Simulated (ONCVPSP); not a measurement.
**Building the ONCV potential for At (Z = 85) (LDA (Perdew-Wang 92), scalar-relativistic).**

```
Element                 : At
Generator               : ONCVPSP 4.0.1
Type                    : optimised norm-conserving Vanderbilt (ONCV)
Functional              : LDA (Perdew-Wang 92)
Relativity              : scalar-relativistic
Frozen core             : [Kr] 4d10 4f14
Valence charge          : 25
Reference configuration : 5s2 5p6 5d10 6s2 6p5
Partial waves           : 5s+6s: rc 1.05 bohr, ncon 4, nbas 8, qcut 9.6 1/bohr, 2 projectors; 5p+6p: rc 1.40 bohr, ncon 4, nbas 8, qcut 8.6 1/bohr, 2 projectors; 5d: rc 1.10 bohr, ncon 3, nbas 6, qcut 9.6 1/bohr, 1 projector
Local potential         : polynomial inside 0.70 bohr (lpopt 4, dvloc0 0 Ha)
Core correction         : Teter function fitted to the true core (icmod 2), fcfact 0.4
```

All-electron outer shells of the reference configuration (LDA (PZ), scalar-relativistic, ld1.x):

```csv
shell,level (eV),outermost node (bohr),outermost maximum (bohr)
4d,-488.52,0.18,0.37
4f,-194.85,–,0.33
5s,-186.73,0.43,0.74
5p,-116.90,0.46,0.81
5d,-39.73,0.49,0.97
6s,-19.66,0.93,1.70
6p,-6.85,1.07,2.16
```

(1) Does this generation succeed?

Results:

(1) No. ONCVPSP 4.0.1 stopped with "oncvpsp: lschvkbb ERROR 2 0 100": the bound-state solver with the separable projectors failed.

Time and hardware: the ONCVPSP run behind this lasted 0.67 s of wall time on one thread (processor not recorded).
